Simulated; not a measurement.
Reactions of CH6AlNS, SMILES `[AlH2][NH]CS`.

Computed with an electronic-structure code on PBE0-D4/def2-TZVP structures; ΔE is electronic, products minus reactants. CBS: MP2 limit from def2 TZ/QZ plus the TZ coupled-cluster correction, frozen cores. This one scheme is used for every species. Double bonds are as drawn, so ΔE can hold a change between cis and trans. One conformer a species, not always the lowest.

```json
{"reaction": "`[AlH2][NH]CS` + `O=CO` → `O=COCS` + `[NH2][AlH2]`", "CCSD(T)/CBS(def2) (eV)": "?"}
{"reaction": "`[AlH2][NH]CS` + H₂S → `[AlH2][SH]` + `NCS`", "CCSD(T)/CBS(def2) (eV)": "-0.15"}
{"reaction": "`[AlH2][NH]CS` + `[CH3][AlH][SiH3]` → `[CH3][Al]([AlH2])[SiH3]` + `NCS`", "CCSD(T)/CBS(def2) (eV)": "?"}
{"reaction": "`[AlH2][NH]CS` + `O/C=N/[SiH3]` → `[AlH2][O]/C=N\\[SiH3]` + `NCS`", "CCSD(T)/CBS(def2) (eV)": "-0.12"}
{"reaction": "`[AlH2][NH]CS` + `C/C=C/N` → `N/C=C/[CH2][AlH2]` + `NCS`", "CCSD(T)/CBS(def2) (eV)": "0.99"}
{"reaction": "`[AlH2][NH]CS` + CH₃NH₂ → `CNCS` + `[NH2][AlH2]`", "CCSD(T)/CBS(def2) (eV)": "-0.08"}
{"reaction": "`[AlH2][NH]CS` + `NCF` → `FC[NH][AlH2]` + `NCS`", "CCSD(T)/CBS(def2) (eV)": "0.15"}
```

**Question.** Fill in the missing values. (Best estimate.)

**Answer.** Computed: `[AlH2][NH]CS` + `O=CO` → `O=COCS` + `[NH2][AlH2]`: +0.10 eV; `[AlH2][NH]CS` + `[CH3][AlH][SiH3]` → `[CH3][Al]([AlH2])[SiH3]` + `NCS`: +1.07 eV.

Largest T1 diagnostic: 0.016, for `O=CO`.

Wall times of runs on species here (3 to 13 atoms): PBE0-D4/def2-TZVP relaxation (17 runs), 0.6 s to 2 min each; PBE0-D4/def2-TZVP vibrational analysis (15 runs), 2.9 s to 3 min each. They ran on 2 to 4 threads of various AMD EPYC and Arm Neoverse processors (where recorded). Some hosts were shared with other jobs. The program was a development build.
